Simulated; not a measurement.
C₁₀H₁₄Br₂MnO₄⁺, that is trans-MnBr2(acac)2 with one electron fewer. Total charge 1; quintet. Geometry PBE-D4/def2-SVP, that of the neutral quartet; atoms count from 1.

```xyz
31

Mn    0.0003   -0.0010   -0.0030
Br   -0.9404    1.3773    1.7328
Br    0.9419   -1.3787   -1.7433
O     1.6748    0.9005    0.1920
C     2.0771    1.9531   -0.4212
C     3.4588    2.4101   -0.0339
C     1.3241    2.6557   -1.3833
C     0.0286    2.2678   -1.7803
C    -0.7310    3.0528   -2.8171
O    -0.6011    1.2504   -1.3177
H     3.7760    3.3100   -0.5906
H     3.4804    2.6203    1.0549
H     4.1781    1.5861   -0.2162
H     1.7675    3.5465   -1.8452
H    -0.1607    3.9233   -3.1872
H    -1.6922    3.3950   -2.3827
H    -0.9819    2.3844   -3.6658
O    -1.6752   -0.9031   -0.1935
C    -2.0784   -1.9540    0.4226
C    -3.4609   -2.4109    0.0383
C    -1.3253   -2.6546    1.3862
C    -0.0289   -2.2670    1.7801
C     0.7337   -3.0520    2.8146
O     0.6003   -1.2506    1.3140
H    -3.7686   -3.3231    0.5800
H    -4.1835   -1.5951    0.2444
H    -3.4909   -2.5981   -1.0543
H    -1.7693   -3.5433    1.8515
H     0.1602   -3.9162    3.1945
H     0.9985   -2.3815    3.6574
H     1.6878   -3.4040    2.3723
```

Single mean-field runs in def2-TZVP are fitted with def2-universal-jkfit. The charge 1 quintet is spin-contaminated (final ⟨S²⟩ up to 6.13, 6.00 for a pure state).

(1) Estimate the Mulliken populations of the heavy atoms from the PBE0/def2-TZVP orbitals of the program.

(2) Where does the spin sit?

(3) And the Mayer bond orders between heavy atoms (over 0.3)?

Results:

(1) 
```tsv
atom	charge (e)	spin (α − β)	d electrons
Mn1	0.25	3.18	5.23
Br2	-0.16	0.09	–
Br3	-0.16	0.09	–
O4	-0.22	0.06	–
C5	0.44	-0.05	–
C6	-0.39	-0.01	–
C7	-0.36	0.31	–
C8	0.44	-0.05	–
C9	-0.39	-0.01	–
O10	-0.22	0.06	–
O18	-0.22	0.07	–
C19	0.44	-0.05	–
C20	-0.39	-0.01	–
C21	-0.36	0.32	–
C22	0.44	-0.05	–
C23	-0.39	-0.01	–
O24	-0.22	0.07	–
```
Mulliken values depend strongly on the basis.

(2) Summed by element: Mn 3.18, Br 0.18, O 0.26, C 0.41, H -0.03, of 4 unpaired in all. Largest on single atoms: Mn1 3.18, C21 0.32, C7 0.31.

(3) Mn1–Br2 1.00 (2.41 Å); Mn1–Br3 1.00 (2.41 Å); Mn1–O4 0.70 (1.91 Å); Mn1–O10 0.70 (1.91 Å); Mn1–O18 0.70 (1.91 Å); Mn1–O24 0.70 (1.91 Å); O4–C5 1.36 (1.28 Å); C5–C6 0.98 (1.51 Å); C5–C7 1.30 (1.41 Å); C7–C8 1.30 (1.41 Å); C8–C9 0.98 (1.51 Å); C8–O10 1.36 (1.28 Å); O18–C19 1.36 (1.28 Å); C19–C20 0.99 (1.51 Å); C19–C21 1.30 (1.41 Å); C21–C22 1.30 (1.41 Å); C22–C23 0.99 (1.51 Å); C22–O24 1.36 (1.28 Å).
